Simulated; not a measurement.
The numbers below are computed, except where a source is named.
Problem. Cf65+, configuration [Ar] 3d10 4s2 4p3 (the NIST ground configuration). Code: a radial shooting solver on a logarithmic mesh with Libxc functionals. Model: scalar-relativistic Kohn-Sham, PBE, spin-polarised, spherical densities, finite nucleus; open shells are filled with parallel spins first (spin-orbit coupling, left out, can overturn this in heavy ions); Fermi nuclear charge, rms radius 5.84 fm (estimated from 0.836 A^(1/3) + 0.57 fm). Some entries of the table are withheld. Estimate them.

orbital,occ.,eigenvalue (hartree),r(max) (bohr),<1/r> (bohr^-1)
1s up,1,-5130.823,0.007212,138.0
1s down,1,-5130.639,0.007212,138.0
2s up,1,-1104.270,0.04367,32.64
2s down,1,-1104.168,0.04367,32.64
2p up,3,-924.3607,0.03802,26.25
2p down,3,-924.2099,0.03802,26.25
3s up,1,-388.7660,0.1232,12.16
3s down,1,-388.6063,0.1232,12.16
3p up,3,-338.8873,0.1271,10.40
3p down,3,-338.7066,0.1271,10.40
3d up,5,-301.4146,0.1037,9.566
3d down,5,-301.2481,0.1037,9.569
4s up,1,-190.1461,0.2597,5.927
4s down,1,-189.3465,0.2593,5.935
4p up,3,(1),0.2744,(2)
4p down,0,(3),0.2742,(4)

Solution. 
(1) 4p up eigenvalue (hartree): -171.5001
(2) 4p up <1/r> (bohr^-1): 5.270
(3) 4p down eigenvalue (hartree): -170.6927
(4) 4p down <1/r> (bohr^-1): 5.270

Timing: the calculation behind this took 0.18 s of wall time on one thread (processor not recorded).
